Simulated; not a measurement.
Results of a calculation; reference values are marked as such.
Fr4+, 83 electrons, occupied as [Hg] 6p3. Level of theory: Dirac Kohn-Sham, PBE, spin-unpolarised, spherical densities, point nucleus; open shells fill j = l - 1/2 first (a radial shooting solver on a logarithmic mesh with Libxc functionals).

Spin-orbit splittings of the eigenvalues, e(l+1/2) - e(l-1/2), with zeta = 2 splitting/(2l+1) and mean radii in bohr:

shell  occ.  splitting (eV)  zeta (eV)  <r> j=l-1/2  <r> j=l+1/2
2p        6            2910       1940      0.05011      0.05967
3p        6           660.4      440.3       0.1506       0.1679
3d       10           137.5      55.02       0.1453       0.1505
4p        6           167.1      111.4       0.3495       0.3849
4d       10           31.07      12.43       0.3850       0.3959
4f       14           7.622      2.178       0.3943       0.4000
5p        6           35.85      23.90       0.7887       0.8707
5d       10           5.020      2.008        1.010        1.041
5f        0          0.3393    0.09694        1.894        1.926
6p        3           5.928      3.952        1.881        2.072
6d        0               ?          ?        2.711        2.774

Estimate the 6d splitting.

Answer. 0.6590 eV (zeta = 0.2636 eV).

Cost: the run behind this needed 0.28 s (wall time) on one thread (processor not recorded).
